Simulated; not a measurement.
Values are calculated unless marked as measured or tabulated.
Te IV, 49 electrons, occupied as [Kr] 4d9 5s2 5p1 6p1 (not the ground configuration). Code: a radial shooting solver on a logarithmic mesh with Libxc functionals. Model: Dirac Kohn-Sham, BLYP, spin-unpolarised, spherical densities, point nucleus; open shells fill j = l - 1/2 first.

Normalised radial functions P(r) = r R(r) (large component), r in bohr:

```
   r/bohr * 6p1/2 (the largest magnitude, 0.584, reaches the edge; | marks zero)
 0.005136                             *
  0.00696                             *
 0.009433                             |*
  0.01278                             |*
  0.01733                             | *
  0.02348                             | *
  0.03182                             |  *
  0.04313                             |   *
  0.05845                             |   *
  0.07922                             |   *
   0.1074                             |*
   0.1444                          *  |
   0.1956                       *     |
   0.2651                       *     |
   0.3593                             *
    0.487                             |      *
     0.66                             |        *
   0.8945                             |*
    1.212                  *          |
    1.643             *               |
    2.227                        *    |
    3.018                             |               *
     4.09                             |                          *
    5.543                             |                   *
    7.512                             |      *
    10.18                             |*
     13.8                             *
```

6p1/2: eigenvalue -16.064 eV, 4 radial nodes at r = 0.118, 0.360, 0.924, 2.40 bohr, <r> = 4.35 bohr, 90 % of the charge inside 6.10 bohr.

Time and hardware: the calculation behind this took 0.14 s on one thread of Arm Neoverse V2. The host was shared with other jobs.
